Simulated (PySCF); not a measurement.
Yb(Cp)(COT) at several levels of theory

Computed with PySCF 2.14.0 (density fitting, no spin-orbit coupling) at the geometry relaxed with PBE0:

```xyz
27
Yb(Cp)(COT) (singlet in the valence; each metal's 4f electrons, 13 of them, lie in its core potential, out of spins and levels)
Yb    0.0005    0.0000    0.0162
C     1.2061    0.0000    2.3274
C     0.3726    1.1471    2.3269
C    -0.9758    0.7089    2.3261
C    -0.9758   -0.7089    2.3261
C     0.3726   -1.1471    2.3269
H     2.2966    0.0000    2.3479
H     0.7095    2.1842    2.3471
H    -1.8580    1.3499    2.3452
H    -1.8580   -1.3499    2.3452
H     0.7095   -2.1842    2.3471
C     1.8502    0.0000   -1.6775
C     1.3083   -1.3084   -1.6776
C     0.0001   -1.8502   -1.6772
C    -1.3084   -1.3083   -1.6766
C    -1.8501    0.0000   -1.6769
C    -1.3084    1.3083   -1.6766
C     0.0001    1.8502   -1.6772
C     1.3083    1.3084   -1.6776
H     2.9391    0.0000   -1.5837
H     2.0783   -2.0783   -1.5833
H     0.0001   -2.9391   -1.5827
H    -2.0783   -2.0783   -1.5821
H    -2.9390    0.0000   -1.5820
H    -2.0783    2.0783   -1.5821
H     0.0001    2.9391   -1.5827
H     2.0783    2.0783   -1.5833
```

| level | basis | state | HOMO (eV) | gap (eV) | charge on Yb1 (e) | population of f-type functions on Yb1 (polarisation alone where 4f lies in the core) | dipole about the centre of mass (D) | largest force component (eV/Å) |
| --- | --- | --- | --- | --- | --- | --- | --- | --- |
| PBE0 | Yb lcecp-1-SVP with ECP59, C def2-SVP, H def2-SVP | singlet | -5.73 | 5.46 | 0.62 | 0.04 | 1.31 | 0.01 |
| r2SCAN | the same | singlet | -5.04 | 4.13 | 0.58 | 0.04 | 1.31 | 0.21 |
| BLYP | the same | singlet | -4.66 | 3.70 | 0.06 | 0.04 | 1.10 | 0.54 |
| CAM-B3LYP | the same | singlet | -6.73 | 7.48 | 0.34 | 0.04 | 1.34 | 0.07 |

In the lcecp rows the 4f levels are missing from HOMO and gap, and the state counts the valence alone.

Charges are Mulliken's, which hang on the basis. The relaxation used the grid (50, 194), these runs (75, 302) or, all-electron (x2c bases, spin-free X2C Hamiltonian), (99, 590).

Question: What does M06-L with Yb lcecp-1-SVP with ECP59, C def2-SVP, H def2-SVP give here?

Answer: state singlet, HOMO (eV) -5.02, gap (eV) 4.02, charge on Yb1 (e) 0.75, population of f-type functions on Yb1 (polarisation alone where 4f lies in the core) 0.04, dipole about the centre of mass (D) 1.27, largest force component (eV/Å) 0.04. Time: 35 s on 8 threads of Arm Neoverse V2, with other jobs on the host, from an already converged density.

In the first row's basis the gap widens with exact exchange: 3.7 to 4.1 eV for BLYP, M06-L, r2SCAN (none); 5.5 eV for PBE0 (a fixed share); 7.5 eV for CAM-B3LYP (rising or full at long range).

No frequency check is given that shows the relaxed geometry to be a minimum. An lcecp potential fixes the number of 4f electrons, so in runs with it no electron can move into or out of that shell.
